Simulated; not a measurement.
All-electron atom: Og in [Rn] 5f14 6d10 7s2 7p6 (a chosen configuration; the ground configuration is not known).

Calculated with a radial shooting solver on a logarithmic mesh with Libxc functionals: Dirac Kohn-Sham, LDA (Slater exchange, Perdew-Wang correlation), spin-unpolarised, spherical densities, finite nucleus; Fermi nuclear charge, rms radius 6.14 fm (estimated from 0.836 A^(1/3) + 0.57 fm).

Energy parts (eV):
total: -1491600.85
kinetic: 2278218.58
electron-nucleus: -4268769.29
Hartree: 519583.07
exchange-correlation: -20633.20

Orbitals (lengths in bohr, moments of r in powers of bohr; r(90%) holds 90 % of the orbital's charge):
orbital  occ.  eigenvalue (eV)   <1/r>  r(90%)
1s1/2       2        -221393.5   214.6  0.0171
2s1/2       2        -46239.37   58.83  0.0590
2p1/2       2        -45368.71   60.76  0.0489
2p3/2       4        -30611.48   30.63  0.0685
3s1/2       2        -12556.74   20.21   0.145
3p1/2       2        -12067.44   20.56   0.137
3p3/2       4        -8465.710   12.58   0.173
3d3/2       4        -7633.845   12.47   0.152
3d5/2       6        -7064.291   11.44   0.161
4s1/2       2        -3695.088   8.504   0.299
4p1/2       2        -3440.874   8.520   0.295
4p3/2       4        -2395.974   5.817   0.359
4d3/2       4        -1986.344   5.652   0.354
4d5/2       6        -1828.620   5.279   0.370
4f5/2       6        -1293.173   5.075   0.350
4f7/2       8        -1245.952   4.937   0.357
5s1/2       2        -1021.488   3.939   0.574
5p1/2       2        -902.1246   3.866   0.583
5p3/2       4        -589.7561   2.819   0.707
5d3/2       4        -412.4023   2.624   0.750
5d5/2       6        -370.1698   2.469   0.785
5f5/2       6        -157.1851   2.140   0.902
5f7/2       8        -147.3732   2.083   0.923
6s1/2       2        -218.5893   1.801    1.13
6p1/2       2        -171.5225   1.704    1.19
6p3/2       4         -96.7978   1.264    1.49
6d3/2       4         -39.3978   1.039    1.83
6d5/2       6         -32.3938  0.9681    1.96
7s1/2       2         -27.2017  0.7319    2.58
7p1/2       2         -14.8667  0.6272    3.04
7p3/2       4          -5.7026  0.4253    4.43

The highest occupied level is 7p3/2 at -5.703 eV. The density falls to 0.001 e/bohr^3 at r = 4.86 bohr.

Time and hardware: the run behind this took 0.16 s of wall time on one thread (processor not recorded).
